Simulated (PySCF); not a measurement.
The aim was a calculation of C3H6NO (SMILES CN(C)[C]=O), doublet, at a GFN2-xTB geometry with CASSCF(5,6)/STO-3G run with PySCF.

PySCF was given this input:
```python
from pyscf import gto, scf, mcscf
import numpy

mol = gto.Mole()
mol.atom = '''
    C     1.59427138   -0.65647026    0.14436111
    N     0.22834769   -0.20589278    0.01477774
    C    -0.76760643   -1.26149251   -0.15269759
    C    -0.07287074    1.07088632    0.04829097
    O    -1.11345090    1.67642283   -0.03659651
    H     2.24939437    0.20336616    0.26325009
    H     1.69756788   -1.30888895    1.01548051
    H     1.89523850   -1.21603732   -0.74528648
    H    -1.74842270   -0.80019566   -0.23848203
    H    -0.55450660   -1.83637236   -1.05612015
    H    -0.75286340   -1.92954632    0.71075909
'''
mol.basis = 'sto-3g'
mol.spin = 1
mol.verbose = 4
mol.build()

mf = scf.ROHF(mol)
mf.kernel()
mc = mcscf.CASSCF(mf, 6, 5)
mc.fix_spin_(ss=0.75)
mc.max_cycle_macro = 1
mc.kernel()
occ = numpy.linalg.eigvalsh(mc.fcisolver.make_rdm1(mc.ci, mc.ncas, mc.nelecas))[::-1]
ss = mc.fcisolver.spin_square(mc.ci, mc.ncas, mc.nelecas)[0]
print('natural occupations', occ.round(4), ' <S^2>', round(ss, 4))
```

What the program printed (banner, timings and long lists left out):

```
CAS (3e+2e, 6o), ncore = 17, nvir = 8
max_cycle_macro = 1
max_cycle_micro = 4
conv_tol = 1e-07
conv_tol_grad = None
orbital rotation max_stepsize = 0.02
orbital rotation threshold for CI restart = 0.01
augmented hessian ah_max_cycle = 30
augmented hessian ah_conv_tol = 1e-12
augmented hessian ah_linear dependence = 1e-14
augmented hessian ah_level shift = 1e-08
augmented hessian ah_start_tol = 2.5
augmented hessian ah_start_cycle = 3
augmented hessian ah_grad_trust_region = 3
kf_trust_region = 3
kf_interval = 4
ci_response_space = 4
ci_grad_trust_region = 3
with_dep4 0
natorb = False
canonicalization = True
sorting_mo_energy = False
ao2mo_level = 2
internal_rotation = False
******** <class 'pyscf.fci.addons.SpinPenaltyFCISolver'> ********
max. cycles = 50
conv_tol = 1e-08
davidson only = True
linear dependence = 1e-12
level shift = 0.001
max iter space = 12
nroots = 1
pspace_size = 400
spin = None
CASCI E = -243.242056220207  S^2 = 0.7500000
Set conv_tol_grad to 0.000316228
macro iter   1 ( 21 JK    4 micro), CASSCF E = -243.260366189942  dE = -1.83099697e-02  S^2 = 0.7500000
               |grad[o]|=0.0337  |grad[c]|=0.018  |ddm|=0.0602  |maxRot[o]|=0.315
1-step CASSCF not converged,   1 macro ( 21 JK   4 micro) steps
CASSCF canonicalization
Density matrix diagonal elements [1.97405869e+00 1.94799443e+00 1.02071033e+00 5.40747499e-02
 1.75981579e-03 1.40198547e-03]
CASSCF energy = -243.260366189942
CASCI E = -243.260366189942  E(CI) = -6.35884839047495  S^2 = 0.7500000
natural occupations [1.9744e+00 1.9491e+00 1.0205e+00 5.3000e-02 2.9000e-03 2.0000e-04]  <S^2> 0.75
```

Diagnose this run.

max_cycle_macro is too small. The run doesn't converge: `1-step CASSCF not converged,   1 macro ( 21 JK   4 micro) steps`. Mend: leave the default.
```diff
 mc.fix_spin_(ss=0.75)
-mc.max_cycle_macro = 1
 mc.kernel()
```
The mended run converges to -243.28835 Eh.
